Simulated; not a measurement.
Consider the redistribution: `CO[SiH2][SiH2]Cl` + `FB(F)N[SiH3]` → `[SiH3]N[SiH2][SiH2]Cl` + `COB(F)F`.

Isolated molecules relaxed with PBE0-D4/def2-TZVP; ΔE leaves out vibrations. CCSD(T)/CBS is the MP2 limit (def2-TZVPP, def2-QZVPP) plus CCSD(T) − MP2 in def2-TZVPP, frozen cores. DFT in def2-TZVPP. Each species was taken in one conformer, which may not be the lowest.

`CO[SiH2][SiH2]Cl`:

Cartesian coordinates in Å:
```
C 2.069 1.083 -0.154
O 1.017 0.268 0.315
Si -0.417 0.121 -0.478
Si -1.734 -1.345 0.781
Cl -3.537 -1.517 -0.217
H 1.762 2.133 -0.217
H 2.414 0.759 -1.143
H 2.901 1.005 0.547
H -0.218 -0.415 -1.856
H -1.097 1.443 -0.610
H -1.141 -2.702 0.886
H -2.017 -0.833 2.145
```

`FB(F)N[SiH3]`:

Cartesian coordinates in Å:
```
F 1.825 -1.580 -1.324
B 1.231 -0.840 -0.396
F 1.877 -0.663 0.753
N -0.028 -0.257 -0.599
Si -0.912 0.732 0.535
H -0.458 -0.431 -1.494
H -2.202 1.064 -0.118
H -1.160 -0.006 1.798
H -0.172 1.980 0.846
```

`[SiH3]N[SiH2][SiH2]Cl`:

Z-matrix (Å, degrees):
```
Si
N 1 1.727
H 1 1.489 2 111.7
H 1 1.485 2 106.5 3 -118.9
H 1 1.486 2 112.0 3 120.9
Si 2 1.726 1 128.6 3 119.0
H 2 1.010 1 116.3 3 -60.2
Si 6 2.346 2 110.8 1 30.9
H 6 1.489 2 108.7 1 150.2
H 6 1.494 2 113.8 1 -90.7
Cl 8 2.067 6 108.6 2 44.9
H 8 1.487 6 110.2 2 162.8
H 8 1.484 6 114.0 2 -75.2
```

`COB(F)F`:

Cartesian coordinates in Å:
```
C -0.420 0.976 0.247
O 0.374 -0.137 0.618
B 0.566 -1.188 -0.187
F 1.320 -2.188 0.229
F 0.029 -1.279 -1.399
H -1.230 1.082 0.970
H 0.201 1.872 0.277
H -0.840 0.860 -0.754
```

| level | ΔE (kJ/mol) |
| --- | --- |
| BLYP-D4 | 11.7 |
| r2SCAN | 13.2 |

(1) What does CCSD(T)/CBS give? (Estimate.)

(2) What do rigid-rotor, harmonic-oscillator terms from PBE0-D4/def2-TZVP frequencies (298.15 K, 1 bar) make of the CCSD(T)/CBS value? (Estimate.)

Largest T1 diagnostic among the species: 0.012.

## Answers

(1) The program gave: +11.4 kJ/mol. The listed levels differ from it by 0.3, 1.8 kJ/mol.

(2) The program gave: ΔZPE = +0.2 kJ/mol, ΔH = +11.2 kJ/mol, ΔS = -10 J/(mol·K), ΔG = +14.1 kJ/mol. Modes under 50 cm⁻¹ make the entropy rough.

Leaving LDA and LC-ωPBE aside and taking each functional with its dispersion term where it has one, the values, not all of them listed here, spread over 9.1 kJ/mol, from revPBE-D4 to B2PLYP. LDA lies −8.9 kJ/mol from PBE without D4. In def2-TZVPP, CCSD(T) changes the Hartree–Fock value by −10.6 kJ/mol (the triples alone add −1.7 kJ/mol) and MP2 changes it by −10.4 kJ/mol. At CCSD(T), def2-SVP lies −9.8 kJ/mol from the extrapolated value and def2-TZVPP +0.3 kJ/mol.

CCSD(T)/CBS has its own doubt, a few kJ/mol and more with outer-core shells, so smaller differences from it don't rank the levels.

Wall times of runs on species here (8 to 13 atoms): BLYP-D4/def2-TZVPP single point (4 runs), 2 to 3 s each; PBE-D4/def2-TZVPP single point (4 runs), 2.5 to 6 s each; PBE0-D4/def2-TZVPP single point (4 runs), 2.8 to 10 s each; CCSD(T)/def2-SVP single point (4 runs), 4.2 to 7 s each; PBE0-D4/def2-TZVP relaxation (4 runs), 31 s to 1.7 min each; CCSD(T)/def2-TZVPP single point (4 runs), 1.9 to 10 min each. They ran on 2 to 4 threads of various Arm Neoverse and Intel Xeon processors (where recorded). Some hosts were shared with other jobs. The program was a development build.
